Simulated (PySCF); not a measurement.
## SiGeH7NO4

The system: SiGeH7NO4, a molecule; neutral, singlet. The structure, one conformer, was relaxed in the gas phase by PBE0-D3(BJ)/def2-SVP. No frequency run checks that it is a minimum.

SMILES: N[SiH2][O][Ge]([OH])([OH])[OH]

```xyz
14

O     0.663   -0.340   -1.740
Ge   -0.629    0.649   -1.112
O    -2.176   -0.142   -1.337
O    -0.749    2.220   -1.877
O    -0.326    0.882    0.622
Si    0.505   -0.079    1.684
N     0.992   -1.552    0.863
H     0.944   -0.928   -1.007
H    -2.908    0.482   -1.285
H     0.002    2.788   -1.677
H    -0.382   -0.355    2.849
H     1.767    0.582    2.121
H     1.939   -1.883    1.028
H     0.351   -2.341    0.881
```
(Å; atoms numbered from 1)

Shieldings: GIAO PBE0/pcSseg-1. Shifts are against computed references at the same level: H TMS (σ 31.27 ppm), Si TMS (σ 352.0 ppm). Core levels by delta-SCF with SCAN, pcX-2 on the ionised atom and pcseg-1 elsewhere, spin-free X2C (2p3/2 is the spin-free 2p value less a third of a first-order spin-orbit splitting); from the vacuum level, for chosen atoms.

(1) Give the NMR and core-level values of the distinct atoms.

(2) Which of O1, O3, O4, O5 holds its core electrons tightest, and by how much against the loosest?

(3) By CAM-B3LYP/def2-SVPD (TDDFT singlets, Tamm-Dancoff triplets, ionisation by delta-SCF), where does absorption start, and what does vertical ionisation take?

## Answers

(1) 
| atoms | bonded to | σ (ppm) | δ (ppm) | core level (eV) |
| --- | --- | --- | --- | --- |
| O1 | 1 Ge + 1 H | 249.6 | - | 1s 537.77 |
| Ge2 | 4 O | 1346.5 | - | - |
| O3 | 1 Ge + 1 H | 286.2 | - | 1s 538.41 |
| O4 | 1 Ge + 1 H | 286.1 | - | 1s 538.50 |
| O5 | 1 Ge + 1 Si | 236.0 | - | 1s 537.57 |
| Si6 | 1 N + 1 O + 2 H | 380.5 | -28.5 | 2p3/2 107.76 |
| N7 | 1 Si + 2 H | 229.3 | - | - |
| H8 | 1 O | 26.03 | 5.24 | - |
| H9 | 1 O | 29.67 | 1.60 | - |
| H10 | 1 O | 29.78 | 1.48 | - |
| H11 | 1 Si | 26.03 | 5.24 | - |
| H12 | 1 Si | 26.40 | 4.86 | - |
| H13 | 1 N | 30.20 | 1.06 | - |
| H14 | 1 N | 30.10 | 1.17 | - |

Values are those of this one static structure; atoms that internal rotation interchanges would show their mean in an NMR spectrum.

(2) O4 (bonded to 1 Ge + 1 H), by 0.93 eV over O5 (bonded to 1 Ge + 1 Si).

(3) The lowest singlet lies at 7.07 eV (f 0.055), the strongest of the first 6 at 7.85 eV (f 0.067), the lowest triplet at 6.68 eV; vertical ionisation takes 10.71 eV.

Shieldings and excitations lack spin-orbit coupling, which matters at and next to atoms heavier than Zn.

Time and hardware: 3 timed runs behind this (inputs of 14 atoms) took 21 s to 4.5 min of wall time each, on one thread of Arm Neoverse V2. Of these: PBE0/pcSseg-1 NMR shielding, 21 s; TDDFT CAM-B3LYP/def2-SVPD, 4.5 min. This isn't a like-for-like benchmark. The hosts were shared, so the times are rough.
